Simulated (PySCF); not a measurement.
Geometry (Å), X unknown:
```csv
atom,x,y,z
X1,-0.14,-0.44,-1.67
N2,-0.24,-0.46,0.62
C3,0.36,0.74,1.22
H4,0.21,-1.31,0.95
H5,-1.23,-0.54,0.87
H6,0.30,0.73,2.31
H7,1.42,0.79,0.91
H8,-0.15,1.63,0.82
Cl9,2.20,-0.35,-1.90
Cl10,-1.33,1.55,-2.03
Cl11,-1.30,-2.44,-2.06
```

Total charge 0, multiplicity 1, PBE0-D3(BJ)/def2-SVP geometry.

GIAO shieldings of the other atoms, PBE0, x2c-TZVPall-2c with free s on X and pcSseg-1 elsewhere, two-component X2C with screened spin–orbit coupling, gas phase (PySCF).

```csv
atoms,spin-free (ppm),with spin–orbit (ppm)
N2,220.2,220.3
C3,156.2,156.7
H4/H5,29.68,29.70
H6/H7/H8,28.47,28.48
```

The difference holds spin–orbit coupling.

Task: What is X, and roughly what is its own shielding with spin–orbit coupling?

Result: X is indium (In); σ = 3945 ppm at X1. The compound is `C[NH2]->[In]([Cl])([Cl])[Cl]`, CH5Cl3InN.

Of two timed runs behind this (inputs of 11 atoms), the shorter took 51 s of wall time and the longer 2.7 min, on one thread of Intel Xeon 6975P-C. The hosts were shared with other jobs.
